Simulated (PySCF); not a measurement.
## Astatine: a sound run and one with changed settings

Sound run: At [Xe] 4f14 5d10 6s2 6p5, At⁺ [Xe] 4f14 5d10 6s2 6p4. All numbers are calculated (PySCF 2.14, a scalar-relativistic core potential, in cc-pVTZ-PP with ECP60MDF (5s4p3d1f, 39 functions)). In the sound run the correlated levels freeze 5s2 5p6 5d10 outside the core potential. The sound run starts from symmetry-adapted Hartree-Fock orbitals and uses a fine grid where one is needed.

A second run was set up differently.

```json
{"species": "At", "method": "UHF", "sound run (hartree)": "-261.36006", "changed run (hartree)": "-261.36006", "converged": "yes"}
{"species": "At", "method": "M06-2X", "sound run (hartree)": "-262.35710", "changed run (hartree)": "-262.35710", "converged": "yes"}
{"species": "At", "method": "BP86", "sound run (hartree)": "-262.63338", "changed run (hartree)": "-262.63338", "converged": "yes"}
{"species": "At", "method": "MP2", "sound run (hartree)": "-261.45870", "changed run (hartree)": "-261.42782", "converged": "yes"}
{"species": "At", "method": "CCSD(T)", "sound run (hartree)": "-261.47746", "changed run (hartree)": "-261.47746", "converged": "yes"}
{"species": "At⁺", "method": "UHF", "sound run (hartree)": "-261.02801", "changed run (hartree)": "-261.02801", "converged": "yes"}
{"species": "At⁺", "method": "M06-2X", "sound run (hartree)": "-261.99736", "changed run (hartree)": "-261.99736", "converged": "yes"}
{"species": "At⁺", "method": "BP86", "sound run (hartree)": "-262.25996", "changed run (hartree)": "-262.25996", "converged": "yes"}
{"species": "At⁺", "method": "MP2", "sound run (hartree)": "-261.10179", "changed run (hartree)": "-261.07961", "converged": "yes"}
{"species": "At⁺", "method": "CCSD(T)", "sound run (hartree)": "-261.11820", "changed run (hartree)": "-261.11820", "converged": "yes"}
```

Ionisation energy of At:

```tsv
method	sound run (eV)	changed run (eV)
UHF	9.036	9.036
M06-2X	9.789	9.789
BP86	10.161	10.161
MP2	9.712	9.475
SCS-MP2	9.714	9.479
CCSD	9.747	9.747
CCSD(T)	9.776	9.776
```

(1) What was changed?
A. a valence shell is frozen
B. level shift left on
C. radial grid too coarse
D. angular grid far too coarse

Results:

(1) B. It used initial guess 1e, at most 50 SCF cycles, level shift 0.5 hartree. A level shift leaves the converged SCF energy unchanged but raises the virtual orbital energies, which shrinks MP2 if it is not removed.

Run times: 20 of the runs behind this (PySCF) took 0.03 to 4.2 s of wall time each (median 0.67 s), on one thread of Arm Neoverse N1. The hosts were shared, so the times are rough. Work shared with other runs, such as the integrals, isn't counted.
